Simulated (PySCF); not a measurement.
CH3Mg, doublet, at a GFN2-xTB geometry (such geometries of metal compounds can be far from the true shape) (the spin is typed, not shown lowest); BLYP/def2-SVP in PySCF.

This input is right and runs as meant.

Input for PySCF:
```python
from pyscf import gto, scf, dft

mol = gto.Mole()
mol.atom = '''
Mg
C  1 2.179261
H  2 1.095743 1 110.951332
H  2 1.095743 3 107.951412 1 121.771497
H  2 1.095743 4 107.951412 3 -116.457006
'''
mol.basis = 'def2-svp'
mol.charge = 0
mol.spin = 1
mol.verbose = 4
mol.build()

mf = dft.UKS(mol)
mf.xc = 'blyp'
mf.kernel()
```

It converges to -239.82205 Eh.

Edit:
```diff
 mf.xc = 'blyp'
+mf.max_cycle = 4
 mf.kernel()
```

### Question
What happens when this is run?

### Answer
max_cycle is too small for the SCF. The run doesn't converge: `SCF not converged.`.

Edit:
```diff
 C  1 2.179261
-H  2 1.095743 1 110.951332
+H  2 110.951332 1 1.095743
 H  2 1.095743 3 107.951412 1 121.771497
```

### Question
What does the program do after this edit?

### Answer
Distance and angle are swapped in row 3. The run ends without an error, but with the wrong result: -239.64557 Eh against -239.82205 Eh for the correct input (110.7 kcal/mol). Signs: nuclear repulsion 28.32 Eh in place of 33.96 Eh.

Edit:
```diff
 mf.xc = 'blyp'
+mf.max_cycles = 200
+mf.conv_tol = 1e-2
 mf.kernel()
```

### Question
What happens when this is run?

### Answer
mf.max_cycles is no attribute (max_cycle is), and conv_tol is loose. The run ends without an error, but with the wrong result: -239.81895 Eh against -239.82205 Eh for the correct input (1.94 kcal/mol).

Edit:
```diff
 C  1 2.179261
-H  2 1.095743 1 110.951332
+H  5 1.095743 1 110.951332
 H  2 1.095743 3 107.951412 1 121.771497
```

### Question
What happens when this is run?

### Answer
Row 3 of the Z-matrix refers to an atom that comes later. The program stops before any SCF cycle: `IndexError: list index out of range`.
